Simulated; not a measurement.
Reactions of C2H6GeO, SMILES `C=[CH][GeH2][OH]`.

Calculated with an electronic-structure code (gas phase, PBE0-D4/def2-TZVP geometries, no zero-point term in ΔE). CCSD(T)/CBS is the MP2 limit (def2-TZVPP, def2-QZVPP) plus CCSD(T) − MP2 in def2-TZVPP, frozen cores. This one scheme is used for every species. Functionals use def2-TZVPP. For Ge outer-core shells are correlated without core-valence functions, which leaves a few kJ/mol of doubt a bond. Scalar relativity is left out up to krypton. Each species was taken in one conformer, which may not be the lowest. Close contacts that the SMILES don't draw, and that count in the energies: S···B 2.15 Å in `BCC(F)S`.

```json
{"reaction": "`C=[CH][GeH2][OH]` + H₂ → `[OH][GeH3]` + ethylene", "PBE-D4 (kJ/mol)": "-23"}
{"reaction": "`C=[CH][GeH2][OH]` + SiH₄ → `[OH][GeH2][SiH3]` + ethylene", "PBE-D4 (kJ/mol)": "-27"}
{"reaction": "`C=[CH][GeH2][OH]` + H₂O → `[OH][GeH2][OH]` + ethylene", "PBE-D4 (kJ/mol)": "-42"}
{"reaction": "`C=[CH][GeH2][OH]` + `BCC(F)S` → `[BH2][GeH2][OH]` + `C=CCC(F)S`", "PBE-D4 (kJ/mol)": "65"}
{"reaction": "`C=[CH][GeH2][OH]` + `COCO` → `C=COCOC` + `[OH][GeH3]`", "PBE-D4 (kJ/mol)": "37"}
{"reaction": "`C=[CH][GeH2][OH]` + `BC=C` → `C=[CH][GeH2][CH]=C` + `BO`", "PBE-D4 (kJ/mol)": "-80"}
{"reaction": "`C=[CH][GeH2][OH]` + `O[SiH](O)O` → `[OH][GeH2][O][SiH](O)O` + ethylene", "PBE-D4 (kJ/mol)": "-66"}
{"reaction": "`C=[CH][GeH2][OH]` + `C[S][ZnH]` → `C[S][GeH2][OH]` + `C=[CH][ZnH]`", "PBE-D4 (kJ/mol)": "34"}
{"reaction": "`C=[CH][GeH2][OH]` + `N[SiH](O)O` → `[OH][GeH2][NH][SiH](O)O` + ethylene", "PBE-D4 (kJ/mol)": "-44"}
{"reaction": "`C=[CH][GeH2][OH]` + `[SiH3]SS` → `[OH][GeH2][S]S` + `C=C[SiH3]`", "PBE-D4 (kJ/mol)": "-12"}
```

Problem. Give the CCSD(T)/CBS values in the same order. (Estimate.)

Solution. The program gave: -23, -16, -43, 47, 51, -79, -73, 43, -48, -7 kJ/mol.

Largest T1 diagnostic: 0.015, for `C=[CH][ZnH]`.

Wall times of runs on species here (2 to 14 atoms): PBE-D4/def2-TZVPP single point (26 runs), 0.1 to 15 s each on 2 to 4 threads, plus one NVIDIA H100 GPU for 4 of the runs; PBE0-D4/def2-TZVP vibrational analysis (17 runs), 0.15 s to 1.7 min each on 2 to 4 threads. They ran on various AMD EPYC, Arm Neoverse and Intel Xeon processors (where recorded). Some hosts and some GPUs were shared, and the program was a development build.
